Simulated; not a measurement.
GeHMe2(NHMe) (C₃H₁₁GeN). Total charge 0; singlet. Geometry PBE0-D4/def2-SVP.

```xyz
16

C     1.291    0.637    1.783
C    -0.793    1.718   -0.407
C    -0.476   -1.864   -1.396
Ge   -0.189    0.156    0.612
N     0.404   -1.226   -0.449
H    -1.386   -0.416    1.407
H     0.977    1.399    2.511
H     2.127    1.050    1.198
H     1.649   -0.246    2.331
H    -1.198    2.487    0.269
H    -1.582    1.437   -1.120
H     0.043    2.158   -0.971
H     1.344   -1.100   -0.811
H    -0.064   -2.832   -1.730
H    -1.444   -2.086   -0.916
H    -0.702   -1.273   -2.310
```

Question: Estimate the orbital energies around the gap (eV) with HF/STO-3G, HF/def2-TZVP, PBE-D4/def2-SVP, PBE-D4/def2-TZVP, r2SCAN0-D4/def2-TZVP.

Answer: 
| orbital | HF/STO-3G | HF/def2-TZVP | PBE-D4/def2-SVP | PBE-D4/def2-TZVP | r2SCAN0-D4/def2-TZVP |
| --- | --- | --- | --- | --- | --- |
| HOMO−5 | -13.71 | -14.74 | -9.32 | -9.43 | -11.21 |
| HOMO−4 | -13.22 | -14.56 | -9.24 | -9.34 | -11.08 |
| HOMO−3 | -10.79 | -12.63 | -7.72 | -7.81 | -9.40 |
| HOMO−2 | -10.52 | -11.93 | -7.31 | -7.42 | -8.93 |
| HOMO−1 | -10.04 | -11.51 | -7.12 | -7.20 | -8.65 |
| HOMO | -7.29 | -9.64 | -4.68 | -4.89 | -6.45 |
| LUMO | 12.46 | 3.45 | 0.72 | 0.18 | 1.42 |
| LUMO+1 | 13.09 | 3.97 | 1.04 | 0.56 | 1.76 |
| LUMO+2 | 13.92 | 4.34 | 1.41 | 0.84 | 2.06 |
| LUMO+3 | 14.19 | 4.91 | 1.87 | 1.24 | 2.50 |
| LUMO+4 | 17.79 | 5.40 | 2.10 | 1.58 | 2.90 |
| LUMO+5 | 18.99 | 5.49 | 2.52 | 1.83 | 3.18 |

Cost: 5 timed runs behind this (inputs of 16 atoms) needed 0.2 to 6 s of wall time each (median 2.4 s), on 4 threads of Arm Neoverse V1. Of these: PBE-D4/def2-SVP single point, 1.6 s; PBE-D4/def2-TZVP single point, 3.1 s; r2SCAN0-D4/def2-TZVP single point, 6 s. The times give a sense of scale, and aren't a controlled comparison. The hosts were shared, so the times are rough. The program was a development build.
